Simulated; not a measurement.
# Relative stability

Two relaxed structures of C3H5B, singlet (PBE0-D4/def2-TZVP; forces vanish, vibrations not checked).

A:

B1  (-0.399, 0.905, -1.151)
C2  (0.292, -0.328, -0.485)
C3  (0.162, -0.488, 0.948)
C4  (0.042, -0.605, 2.137)
H5  (-0.289, 1.032, -2.336)
H6  (-1.020, 1.707, -0.521)
H7  (1.354, -0.294, -0.775)
H8  (-0.078, -1.222, -1.009)
H9  (-0.063, -0.708, 3.191)
(Å)

B:

```json
{"atom": "B1", "x (Å)": "0.1782", "y (Å)": "-0.4349", "z (Å)": "0.5685"}
{"atom": "C2", "x (Å)": "-0.2167", "y (Å)": "-0.3813", "z (Å)": "-0.8873"}
{"atom": "C3", "x (Å)": "-0.4894", "y (Å)": "0.7879", "z (Å)": "-1.4771"}
{"atom": "C4", "x (Å)": "0.5577", "y (Å)": "-0.4521", "z (Å)": "1.8962"}
{"atom": "H5", "x (Å)": "-0.6943", "y (Å)": "0.8632", "z (Å)": "-2.5413"}
{"atom": "H6", "x (Å)": "-0.5023", "y (Å)": "1.7134", "z (Å)": "-0.9108"}
{"atom": "H7", "x (Å)": "1.5129", "y (Å)": "-0.0612", "z (Å)": "2.2329"}
{"atom": "H8", "x (Å)": "-0.2147", "y (Å)": "-1.2826", "z (Å)": "-1.4967"}
{"atom": "H9", "x (Å)": "-0.0745", "y (Å)": "-0.8564", "z (Å)": "2.6806"}
```

Computed with an electronic-structure code (basis: def2-TZVPP); correlated methods freeze the cores. B3LYP uses VWN-RPA correlation.

(1) Which structure is lower at CCSD(T), and by how much? (To be estimated.)

T1 diagnostic: at most 0.014. The restricted Hartree–Fock reference is unstable towards an unrestricted one at one or more of these structures.

## Answers

(1) By the calculation: B, by 10.31 kcal/mol (electronic energy, against the other). By their contacts, A is C₃H₅B ([BH2][CH2][C][CH]) and B is C₃H₅B ([CH2][B][CH][CH2]).

All methods give the same order:

| method | E(B) − E(A) (kcal/mol) |
| --- | --- |
| PBE-D4 | -14.91 |
| r2SCAN-D4 | -13.92 |
| PBE0-D4 | -13.31 |
| B3LYP-D4 | -13.18 |
| wB97M-V | -11.64 |
| HF | -7.48 |
| MP2 | -7.51 |
| CCSD | -9.57 |
| CCSD(T) | -10.31 |

Labels in which every atom is bracketed show which atoms are joined, not bond orders.

For scale, one of the runs: CCSD(T)/def2-TZVPP, 194 basis functions, launched by `dft run in.yaml --threads 2 --pin off --events-out ev --progress --plain --max-ram 4352MiB`. The run took 58 s on 2 CPU threads of an Intel Xeon Platinum 8259CL (shared host), with 2.3 GiB of host memory at its peak.
